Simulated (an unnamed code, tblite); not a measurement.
Cost and result up the ladder for Co(NO)(CO)3 (CoC3NO4) (9 atoms). Charge 0, multiplicity 1. Geometry: r2SCAN-D4/def2-SVP.

```xyz
9

Co   -0.024   -0.150   -0.064
N    -0.267   -1.654   -0.683
O    -0.437   -2.710   -1.114
C     1.295    0.786   -0.834
O     2.143    1.366   -1.344
C     0.400   -0.112    1.677
O     0.670   -0.116    2.792
C    -1.432    0.952   -0.174
O    -2.347    1.639   -0.256
```

The unnamed code on 4 threads of Intel Xeon 6975P-C on a shared host; xTB runs through tblite. Times are rough, summed over both states, and most runs start from the orbitals of an earlier one. HSE06-D4/def2-TZVP serves as the yardstick here, not as an exact answer. Differences are given only for rows in sets of like size (and for xTB, whose basis is part of the method), since another set adds its own error. The other state is a triplet at its own geometry.

The 6-31G sets use Cartesian d functions. The xTB rows come from tblite. LC-ωPBE has ω = 0.4 bohr⁻¹. B3LYP takes the VWN-RPA correlation. HSE06 is defined as in plane-wave codes, on full-range PBE exchange. At PBE0-D4/def2-TZVP a broken-symmetry singlet of charge 0 lies 0.91 eV below the triplet, each at its own geometry.

Run but left out: HF/6-31G (singlet: restricted singlet, unstable in another Hartree–Fock run and untested here); HF/def2-SVP, MP2/def2-SVP, CCSD/def2-SVP, CCSD(T)/def2-SVP (flagged by the program: large difference); HF/def2-TZVP, PBE0-D4/def2-TZVP, MP2/def2-TZVP (singlet: restricted singlet, unstable towards broken spin symmetry).

xTB has no spin-polarisation term.

| level | functions | wall time |
| --- | --- | --- |
| GFN2-xTB | 41 | – |
| GFN1-xTB | 41 | – |
| LDA (SPW92)/def2-TZVP | 293 | 3.5 s |
| B3LYP-D4/6-31G | 101 | 3.8 s |
| PBE-D4/def2-TZVP | 293 | 5.7 s |
| BLYP-D4/def2-TZVP | 293 | 6.6 s |
| r2SCAN-D4/def2-TZVP (with forces) | 293 | 11 s |
| HSE06-D4/def2-TZVP | 293 | 16 s |
| LC-ωPBE/def2-TZVP (with forces) | 293 | 18 s |

Q: Estimate what each level gives for the triplet − singlet (eV).

A: 
```tsv
level	triplet − singlet (eV)	difference from HSE06-D4/def2-TZVP (eV)
GFN2-xTB	1.91	1.03
GFN1-xTB	2.21	1.32
LDA (SPW92)/def2-TZVP	2.03	1.15
B3LYP-D4/6-31G	0.92	–
PBE-D4/def2-TZVP	1.62	0.73
BLYP-D4/def2-TZVP	1.50	0.61
r2SCAN-D4/def2-TZVP (with forces)	1.36	0.48
HSE06-D4/def2-TZVP	0.89	0.00
LC-ωPBE/def2-TZVP (with forces)	0.82	-0.07
```
